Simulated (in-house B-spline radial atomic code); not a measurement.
# Solving the quasi-particle equation for 5f up of the americium ion Am²⁺

Configuration [Rn] 5f7, highest spin, start r2SCAN; correlation leaves out the 14 deepest shells, empty levels kept to 1800 hartree. Computed with a B-spline radial code for spherical atoms: all electrons, scalar-relativistic (spin-free one-electron X2C), finite nucleus, each spin shell either full or empty, empty states to l = 9 with an (l + 1/2)⁻⁴ tail; G0W0 by contour deformation at full frequency.

At the mean-field level ε = -17.311 eV the matrix elements are Σx = -44.204 eV, v_xc = -37.322 eV and Σc(ε) = 0.398 eV, and the slope of the correlation self-energy is dΣc/dω = -0.1100. The quasi-particle energy solves E = ε + Σx − v_xc + Σc(E).

Question: What does the linearised equation give?

Answer: Z = 1/(1 − dΣc/dω) = 1/1.1100 = 0.9009. The first-order shift is Σx − v_xc + Σc(ε) = -44.204 − (-37.322) + (0.398) = -6.484 eV, so E ≈ ε + Z × shift = -17.311 + 0.9009 × (-6.484) = -23.152 eV.

Question: How does that compare with the full solution and with static screening?

Answer: Solving the equation at full frequency dependence gives E = -23.042 eV, where Σc = 1.151 eV and the weight is 0.856; the linearised value is off by 111 meV. Leaving Z out would give -23.795 eV. Static COHSEX puts -3.358 eV in place of Σc and gives -27.551 eV, 4.51 eV deeper.

The calculation behind this took 2.3 s (wall time) on one thread of Intel Xeon Platinum 8375C (Ice Lake). The host was shared, so the time is rough.
